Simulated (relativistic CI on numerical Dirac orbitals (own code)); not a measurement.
One change at a time: At⁸²⁺

Base calculation: Dirac-Coulomb-Breit CI, KLI orbitals optimised for each configuration, model QED (radiative potential, 1s self-energy scaled to tabulated hydrogen-like ionisation energies), unscaled Slater integrals.

Configuration list (outside the closed core 1s2): 2s, 2p, 3s, 3p, 3d, 4s, 4p, 4d, 4f, 5s, 5p, 5d, 5f, 5g, 6s, 6p, 6d. Levels of other configurations are missing.

Variants: (1) non-relativistic limit. Shifts of the energy above 2s 2S_1/2, in eV, for the lowest level and the first level of each name with at least 55 % of one term (blank where a level changes its place among those of its configuration and J or its character, or is not in the variant):

| Level | Base | Δ(1) |
| --- | --- | --- |
| 2s 2S_1/2 | 0.0 | 0.0 |
| 2p 2P°_1/2 | 248.0 | -88.8 |
| 2p 2P°_3/2 | 3105.7 | -2946.5 |
| 3s 2S_1/2 | 15456.5 | -2275.0 |
| 3p 2P°_1/2 | 15522.0 | -2295.8 |
| 3p 2P°_3/2 | 16375.6 | -3149.5 |
| 3d 2D_3/2 | 16387.4 | -3142.2 |
| 3d 2D_5/2 | 16614.5 | -3369.3 |
| 4s 2S_1/2 | 20714.5 | -2938.9 |
| 4p 2P°_1/2 | 20740.6 | -2946.6 |
| 4p 2P°_3/2 | 21097.4 | -3303.3 |
| 4d 2D_3/2 | 21102.5 | -3300.6 |
| 4d 2D_5/2 | 21199.1 | -3397.1 |
| 4f 2F°_5/2 | 21199.1 | -3396.7 |

At this charge energies of transitions that change n are usually good to better than 1 %, and those within a shell (Δn = 0) to a few per cent.

Ionisation energy from the two ground configurations alone: base 27137.2 eV. The NIST ASD value (theoretical) is 27139 eV.

Timing: of two timed runs behind this, the shorter took 0.18 s of wall time and the longer 0.82 s, on one thread (processor not recorded).
